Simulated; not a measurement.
Born–Oppenheimer molecular dynamics of C₂H₃F₂N₃ (10 atoms, charge 0, multiplicity 1). It starts from a relaxed structure.

Theory: UKS B3LYP-D4/STO-3G.

```yaml
ensemble: NVE (velocity Verlet)
time_step: 1 fs
steps_asked: 165
starting_velocities_drawn_for: 3000 K
seed: 842197
```

Frames 2 fs apart, positions in Å.

Velocities at 130 fs (Å/ps):

```
N -13.20 5.98 7.44
C 7.13 -1.93 -10.88
N 14.79 -0.74 8.62
C 1.17 2.64 -3.14
N -5.64 -11.36 -5.70
F -0.17 -3.26 -3.21
F -4.78 2.85 5.17
H -10.40 58.46 -44.69
H 26.62 -29.13 23.97
H 34.33 54.93 7.00
```

```xyz
10
Properties=species:S:1:pos:R:3 time_fs=130 energy_less_start_eV=1.768 T=1319
N -0.640 -2.874 0.067
C 0.339 -2.189 -0.038
N 0.955 -0.802 0.071
C -0.053 0.282 -0.478
N -0.398 1.383 0.584
F -1.297 -0.288 -0.830
F 0.704 0.924 -1.442
H 1.294 -0.851 1.020
H -0.001 2.373 0.373
H -1.314 1.453 1.144
10
Properties=species:S:1:pos:R:3 time_fs=132 energy_less_start_eV=1.833 T=1264
N -0.666 -2.864 0.081
C 0.353 -2.187 -0.058
N 0.982 -0.809 0.082
C -0.053 0.291 -0.478
N -0.407 1.361 0.572
F -1.296 -0.295 -0.837
F 0.693 0.930 -1.433
H 1.292 -0.710 1.008
H 0.043 2.283 0.419
H -1.237 1.544 1.137
10
Properties=species:S:1:pos:R:3 time_fs=134 energy_less_start_eV=1.957 T=1149
N -0.686 -2.853 0.093
C 0.361 -2.176 -0.073
N 1.002 -0.824 0.078
C -0.059 0.303 -0.468
N -0.410 1.340 0.559
F -1.292 -0.301 -0.846
F 0.682 0.936 -1.426
H 1.318 -0.544 1.131
H 0.107 2.187 0.449
H -1.207 1.588 1.127
10
Properties=species:S:1:pos:R:3 time_fs=136 energy_less_start_eV=2.215 T=907
N -0.695 -2.840 0.102
C 0.357 -2.161 -0.080
N 1.022 -0.842 0.075
C -0.071 0.314 -0.450
N -0.407 1.317 0.544
F -1.284 -0.307 -0.855
F 0.671 0.942 -1.421
H 1.303 -0.423 1.184
H 0.226 2.141 0.459
H -1.243 1.581 1.124
10
Properties=species:S:1:pos:R:3 time_fs=138 energy_less_start_eV=1.966 T=1140
N -0.692 -2.822 0.107
C 0.341 -2.145 -0.076
N 1.041 -0.857 0.076
C -0.087 0.322 -0.428
N -0.401 1.298 0.533
F -1.274 -0.313 -0.865
F 0.660 0.949 -1.418
H 1.236 -0.400 1.109
H 0.342 2.092 0.469
H -1.282 1.524 1.090
10
Properties=species:S:1:pos:R:3 time_fs=140 energy_less_start_eV=1.837 T=1255
N -0.680 -2.802 0.108
C 0.315 -2.127 -0.061
N 1.058 -0.867 0.075
C -0.105 0.321 -0.410
N -0.390 1.290 0.529
F -1.261 -0.318 -0.875
F 0.648 0.955 -1.417
H 1.144 -0.472 0.979
H 0.394 2.002 0.499
H -1.289 1.433 1.017
10
Properties=species:S:1:pos:R:3 time_fs=142 energy_less_start_eV=1.756 T=1334
N -0.667 -2.784 0.107
C 0.287 -2.101 -0.037
N 1.069 -0.878 0.061
C -0.118 0.312 -0.402
N -0.375 1.287 0.530
F -1.247 -0.323 -0.885
F 0.635 0.961 -1.416
H 1.066 -0.559 1.007
H 0.397 1.913 0.554
H -1.294 1.342 0.942
10
Properties=species:S:1:pos:R:3 time_fs=144 energy_less_start_eV=1.665 T=1424
N -0.658 -2.774 0.106
C 0.266 -2.066 -0.009
N 1.074 -0.889 0.034
C -0.123 0.297 -0.406
N -0.362 1.282 0.535
F -1.232 -0.328 -0.895
F 0.622 0.966 -1.417
H 1.004 -0.650 1.176
H 0.426 1.903 0.643
H -1.325 1.278 0.901
10
Properties=species:S:1:pos:R:3 time_fs=146 energy_less_start_eV=1.965 T=1150
N -0.658 -2.773 0.104
C 0.252 -2.023 0.022
N 1.076 -0.895 0.015
C -0.117 0.281 -0.421
N -0.354 1.275 0.544
F -1.220 -0.333 -0.905
F 0.607 0.969 -1.418
H 0.971 -0.770 1.255
H 0.460 1.946 0.760
H -1.349 1.251 0.892
10
Properties=species:S:1:pos:R:3 time_fs=148 energy_less_start_eV=1.771 T=1326
N -0.662 -2.779 0.102
C 0.238 -1.981 0.052
N 1.076 -0.896 0.009
C -0.099 0.268 -0.442
N -0.348 1.268 0.559
F -1.209 -0.340 -0.915
F 0.593 0.971 -1.421
H 0.981 -0.883 1.182
H 0.423 1.959 0.876
H -1.333 1.261 0.906
10
Properties=species:S:1:pos:R:3 time_fs=150 energy_less_start_eV=1.775 T=1314
N -0.665 -2.786 0.099
C 0.216 -1.952 0.079
N 1.075 -0.891 0.012
C -0.069 0.263 -0.463
N -0.344 1.262 0.578
F -1.200 -0.346 -0.926
F 0.579 0.972 -1.427
H 1.046 -0.940 1.021
H 0.323 1.924 0.970
H -1.295 1.295 0.940
10
Properties=species:S:1:pos:R:3 time_fs=152 energy_less_start_eV=1.677 T=1416
N -0.665 -2.792 0.097
C 0.182 -1.940 0.101
N 1.074 -0.882 0.009
C -0.034 0.267 -0.479
N -0.343 1.252 0.598
F -1.193 -0.353 -0.937
F 0.567 0.973 -1.437
H 1.174 -0.905 0.997
H 0.252 1.897 1.061
H -1.281 1.329 0.992
```

Of the whole run (165 fs, mean temperature of the second half 1487 K): The conserved energy wandered by up to 7.5 meV per atom (net 5.6 meV per atom), which is poor conservation. Over the second half the temperature averaged 0.50 of the 3000 K drawn at the start: a run that starts near a minimum puts about half its kinetic energy into the potential. A run of 0.17 ps of so small a system gives no equilibrium averages. Limits of this set-up: minimal basis.

Run time: 10 min on 1 thread of Arm Neoverse V2 (shared host), peak memory 0.14 GiB.
